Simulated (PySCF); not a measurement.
Bonds (- single, = double, # triple, : aromatic): C1-Si2, Si2-Si3, Si2-Si4, Si2-C5, C5-C6, C6-F7, C6-F8, C6-F9. C1 carries H10, H11, H12; Si3 carries H13, H14, H15; Si4 carries H16, H17, H18; C5 carries H19, H20.

One computed conformer, rapidly exchanging positions averaged, non-relativistic Hamiltonian, no solvent model. GIAO PBE0/pcSseg-1 shieldings; geometry: GFN2-xTB; PySCF 2.14.

Chemical shifts δ = σref − σ; ¹³C (σ = 186.93 ppm) and ¹H (σ = 31.72 ppm) and ²⁹Si (σ = 349.16 ppm) against TMS; ¹⁹F (σ = 170.95 ppm) against CFCl3, all at this level.

```
                  atoms  nucleus  count  δ (ppm)
                    Si2     ²⁹Si      1    -47.4
            H10/H11/H12       ¹H      3     0.32
                     C6      ¹³C      1        ?
                     C5      ¹³C      1     28.8
               F7/F8/F9      ¹⁹F      3    -71.1
                Si3/Si4     ²⁹Si      2        ?
                H19/H20       ¹H      2     1.79
                     C1      ¹³C      1     -2.1
H13/H14/H15/H16/H17/H18       ¹H      6        ?
```

Task: Estimate the values marked ?.

Result: 
- C6: 137.9 ppm, CF3 carbon; 3 electronegative neighbours deshield it
- H13/H14/H15/H16/H17/H18: 3.59 ppm, hydrogen on a silicon bonded to Si
- Si3/Si4: -105.8 ppm, silicon bonded to Si, 3 H

Shifts are as computed. Against solution values, carbons near 30 ppm lie about +3 ppm off and those near 130 ppm about +5 ppm. Of 1309 compounds with measured shifts, 239 miss one by over three times the rms of a fit or turn the order of signals round; such compounds aren't used in these exercises. Unscaled 19F shifts against computed CFCl3 carry errors that often reach 10 to 50 ppm.

Cost: the PBE0/pcSseg-1 NMR shielding run behind this (20 atoms in its input) took 62 s (wall time) on one thread of Arm Neoverse V1, with a peak memory of 1 GiB. The host was shared with other jobs, which can slow a run.
